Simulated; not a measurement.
Computed with an electronic-structure code on PBE0-D4/def2-TZVP structures; ΔE is electronic, products minus reactants. CCSD(T)/CBS is the MP2 limit (def2-TZVPP, def2-QZVPP) plus CCSD(T) − MP2 in def2-TZVPP, frozen cores. DFT in def2-TZVPP. For Br outer-core shells are correlated without core-valence functions, which leaves a few kJ/mol of doubt a bond. Scalar relativity is left out up to krypton. Each species was taken in one conformer, which may not be the lowest.

Consider the formal exchange of groups at the Si–N bond: `C[SiH2]N[SiH2]O` + `N=C(Br)CF` → `N=C(Br)[SiH2]O` + `C[SiH2]NCF`.

```tsv
species	r2SCAN-D4 energy (Eh)
`C[SiH2]N[SiH2]O`	-752.54648
`N=C(Br)CF`	-2806.71473
`N=C(Br)[SiH2]O`	-3034.12184
`C[SiH2]NCF`	-525.10629
```

Task: Work out ΔE.

Result: ΔE = (-3034.12184) + (-525.10629) − (-752.54648) − (-2806.71473) = 0.03308 Eh = +86.9 kJ/mol. CCSD(T)/CBS gives +90.4 kJ/mol.

Largest T1 diagnostic among the species: 0.012.

From PBE to PBE0 (25 % exact exchange), in def2-TZVPP and without D4, ΔE moves by +6.3 kJ/mol.

Wall-clock times of runs on species here (8 to 14 atoms): PBE0-D4/def2-TZVPP single point (4 runs), 1.9 to 4.6 s each; CCSD(T)/def2-TZVPP single point (4 runs), 89 s to 16 min each. They ran on 4 threads of various AMD EPYC and Arm Neoverse processors. The hosts were shared with other jobs. The program was a development build.
